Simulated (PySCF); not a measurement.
Run record: geometry optimisation, Nb(C5H4Me)2(CN)2 (`C[c-]12->[Nb+2]3456789([C]#N)([C]#N)(<-[cH]([cH]->3[cH]->41)[cH]->52)<-[cH]1[cH]->6[cH]->7[c-]->8(C)[cH]->91`) [radical].

Method: PBE0-D3(BJ)/def2-SVP geometry optimisation, gas phase, def2 core potentials past Kr (PySCF 2.14.0). Start geometry: GFN2-xTB. The command runs a driver script over a list of jobs; the input below is this job's line of settings and its coordinates in Å.

Command:
```bash
OMP_NUM_THREADS=1 python probes_run.py task.json out
```

Input:
```
{"job": {"xc": "PBE0", "basis": "def2-SVP", "d3": "d3bj", "grid": 1, "maxiter": 40, "shake": 0.03, "kind": "geom"}, "charge": 0, "multiplicity": 2}
Nb     0.332600     0.202910    -0.144930
C      0.504250     0.368380     2.306550
C      1.739140     0.444690     3.065700
C     -0.180660     1.495470     1.899240
C     -1.495360     0.968830     1.350990
C     -1.462710    -0.405250     1.447170
C     -0.194640    -0.805100     2.030770
H      2.449750    -0.421640     2.897070
H      1.577520     0.531880     4.218220
H      2.369070     1.321930     2.831180
H     -0.079090     2.519410     2.139920
H     -2.329470     1.589810     1.127150
H     -2.361060    -1.057780     1.214730
H      0.008910    -1.792200     2.353550
C     -0.790540    -0.924670    -2.033120
C     -1.059950    -2.321610    -2.039030
C     -1.644780     0.161400    -1.606890
C     -1.092090     1.399400    -1.872280
C      0.164940     1.123960    -2.517060
C      0.287130    -0.236820    -2.585670
H     -0.216240    -2.929890    -1.818780
H     -1.334840    -2.728550    -3.094230
H     -1.844210    -2.588380    -1.441310
H     -2.682640    -0.014090    -1.277690
H     -1.496130     2.311570    -1.777010
H      0.778980     1.937260    -2.978270
H      1.143230    -0.808970    -3.095610
C      1.936340     1.645090    -0.135080
N      2.725180     2.426420    -0.144840
C      1.705270    -1.219430    -0.190450
N      2.380660    -2.204740    -0.136510
```

Task: Estimate the output.

Result: 
```
step   0  E = -707.16140332  max force = 0.113688
step   1  E = -707.23485715  max force = 0.031033
step   2  E = -707.24283273  max force = 0.022785
step   3  E = -707.24687885  max force = 0.018804
step   4  E = -707.24874197  max force = 0.018376
step   5  E = -707.24975502  max force = 0.016413
step   6  E = -707.25056597  max force = 0.012309
step   7  E = -707.25120216  max force = 0.006435
step   8  E = -707.25154897  max force = 0.002523
step   9  E = -707.25164239  max force = 0.001029
step  10  E = -707.25166339  max force = 0.001007
step  11  E = -707.25166929  max force = 0.000721
step  12  E = -707.25166601  max force = 0.000701
step  13  E = -707.25166385  max force = 0.000422
step  14  E = -707.25166348  max force = 0.000300
optimisation converged
```

Energies in Eh; «max force» is the largest Cartesian gradient component in Eh/bohr.

Task: Give the first gradient maximum in eV/Å.

Result: With 1 Eh/bohr = 51.422 eV/Å, 5.846 eV/Å.

Task: How much energy does the optimisation release, in eV?

Result: E(step 0) − E(last step) = 0.090260 Eh, which is 2.456 eV.

In short: final energy -707.25166 Eh after 14 steps; dipole 8.52 D.

Task: How long does this job take on Arm Neoverse V2, one thread, no GPU, shared host? And the peak memory of the process?

Result: About 68 min, with 2.0 GiB resident at the peak, the Python interpreter and its libraries included.
Labels such as C1 count atoms from 1, the log's own numbers from 0.
